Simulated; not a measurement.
Valence configurations of the uranium ion U2+ (all share [Rn]). All-electron calculation, scalar-relativistic Kohn-Sham, PBEsol, spin-polarised, spherical densities, finite nucleus; open shells are filled with parallel spins first (spin-orbit coupling, left out, can overturn this in heavy ions); Fermi nuclear charge, rms radius 5.8571 fm. Program: a radial shooting solver on a logarithmic mesh with Libxc functionals. Energies are relative to 5f4; eigenvalues in eV for spin up.

| valence | E (eV) | moment (Bohr magnetons) | e(5f) | e(6d) | e(7p) | e(7s) |
|---|---|---|---|---|---|---|
| 5f4 | 0.000 | 4 | -14.129 | - | - | - |
| 5f3 7s1 | 1.151 | 4 | -18.625 | - | - | -16.198 |
| 5f2 7s2 | 6.185 | 2 | -23.561 | - | - | -17.385 |
| 5f2 7s1 7p1 | 10.856 | 4 | -24.806 | - | -12.975 | -18.630 |
| 5f2 6d1 7s1 | 4.991 | 4 | -21.940 | -17.174 | - | -17.066 |
| 5f3 7p1 | 6.255 | 4 | -19.863 | - | -11.834 | - |
| 5f3.5 7p0.5 | 2.690 | 4 | -16.936 | - | -10.758 | - |
| 5f2 7p2 | 16.471 | 4 | -26.004 | - | -13.592 | - |
| 5f3 6d1 | 1.605 | 4 | -17.101 | -14.718 | - | - |

NIST lists [Rn] 5f4 as the ground configuration; this level of theory agrees among the configurations tried. The energies are those of spherical high-spin densities, not of single terms.

Cost: 9 timed runs behind this took 0.48 to 0.52 s of wall time each (median 0.5 s), on one thread (processor not recorded).
